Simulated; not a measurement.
Results of a calculation; reference values are marked as such.
Question: The astatine ion At70+, [Ne] 3s2 3p3. Level of theory: non-relativistic Kohn-Sham, PBE, spin-polarised, spherical densities, point nucleus (a radial shooting solver on a logarithmic mesh with Libxc functionals). Every spin shell is full or empty, so the densities are truly spherical. Functionals are evaluated on that one density, not self-consistently. Rank these exchange functionals by their error against the exact value of the orbitals, and give that value: LDA, B88, PBEsol, SOGGA, B86b, G96, EV93, APBE.

Answer: Exact: -169.695 hartree. From best to worst, with 100 (|E| - |E exact|)/|E exact| (equal figures are ties): B88 +0.12, B86b +0.12, G96 +0.35, APBE +0.55, EV93 +0.73, PBEsol -3.00, SOGGA -3.04, LDA -6.86.

The run behind this took 0.16 s (wall time) on one thread (processor not recorded).
